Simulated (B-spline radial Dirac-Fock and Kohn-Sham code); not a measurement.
**The L3 (2p3/2) hole of radium ions: width and yield against charge**

Calculated with a radial B-spline solver, using a relativistic independent-particle model: LDA orbitals of the hole state, radiative multipoles to third order, Auger rates from the Coulomb interaction with a continuum orbital, Dirac-Fock energies. Tabulated ground configurations, configuration averages; single configurations, so decays that open only by mixing (as 1s 2s² with 1s 2p² in Be-like ions) are missing and such tiny yields are far too low.

```csv
ion,configuration,radiative (eV),non-radiative (eV),yield
Ra,[Rn] 7s2,2.90,4.36,0.399
Ra⁺,[Rn] 7s1,2.90,4.36,0.399
Ra²⁺,[Xe] 4f14 5d10 6s2 6p6,2.90,4.36,0.399
Ra³⁺,[Xe] 4f14 5d10 6s2 6p5,2.90,4.36,0.399
Ra⁴⁺,[Xe] 4f14 5d10 6s2 6p4,2.90,4.36,0.399
Ra⁵⁺,[Xe] 4f14 5d10 6s2 6p3,2.90,4.36,0.399
Ra⁶⁺,[Xe] 4f14 5d10 6s2 6p2,2.90,4.36,0.400
Ra⁷⁺,[Xe] 4f14 5d10 6s2 6p1,2.90,4.36,0.400
```
